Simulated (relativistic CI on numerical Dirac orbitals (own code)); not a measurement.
**Hyperfine structure of Ac⁶⁹⁺, mass number 227**

Method of calculation: Dirac-Coulomb-Breit CI, orbitals from a KLI potential per configuration, a model potential for QED, unscaled Slater integrals (own radial code, finite nucleus).

CI space (outside the closed core [Ne]): 3s2 3p6 3d2, 3s2 3p5 3d3, 3s 3p6 3d3, 3s2 3p6 3d 4s, 3s2 3p6 3d 4p, 3s2 3p6 3d 4d, 3s2 3p5 3d2 4s, 3s2 3p6 3d 4f, 3s2 3p5 3d2 4p, 3s2 3p5 3d2 4d, 3s2 3p6 4s2, 3p6 3d4, 3p5 3d5, 3p5 3d4 4s. Double excitations out of closed p, d and f shells are left out; levels of such configurations are missing from the list, as are those of other unlisted configurations, and high levels can miss mixing partners. These lack a partner that the ground configuration has and come out too high: 3s2 3p5 3d2 4p, 3s2 3p5 3d2 4d.

Nuclear spin I = 3/2, μ = 1.1 μN, Q = 1.74 b (tables of Stone and Pyykkö). The electronic factors are computed for point nuclear moments, without core polarisation or the Bohr-Weisskopf and QED corrections.

| Level | E (eV) | A (GHz) | B (GHz) |
| --- | --- | --- | --- |
| 3s2 3p6 3d2 3F_2 | 0.000 | 158.5 | 8.23 |
| 3s2 3p6 3d2 3F_3 | 175.024 | 88.32 | 97.1 |
| 3s2 3p6 3d2 1G_4 | 192.729 | 95.78 | 538 |
| 3s2 3p6 3d2 3P_1 | 195.573 | -13.24 | 109 |
| 3s2 3p6 3d2 3F_4 | 360.199 | 60.35 | 261 |

Levels with J = 0, under 50 % of one LS term, or S terms without an open s electron are left out. Small factors come from cancelling terms and can be off by tens of per cent or more.

At this charge energies of transitions that change n are usually good to better than 1 %, and those within a shell (Δn = 0) to a few per cent.

(1) Give the hyperfine levels of 3s2 3p6 3d2 3F_2 relative to its centre of gravity.

## Answers

(1) With K = F(F + 1) − I(I + 1) − J(J + 1), E = AK/2 + B[¾K(K + 1) − I(I + 1)J(J + 1)]/[2I(2I − 1)J(2J − 1)]: F = 1/2: -705.8, F = 3/2: -475.4, F = 5/2: -84.37, F = 7/2: 477.4 GHz.

LS names give the leading component of a level, which can be under half, so a name can repeat, a term be missing and a line seem to break the LS rules.

Timing: the run behind this took 1.1 s of wall time on one thread of Arm Neoverse V1. The host was shared, so the time is rough.
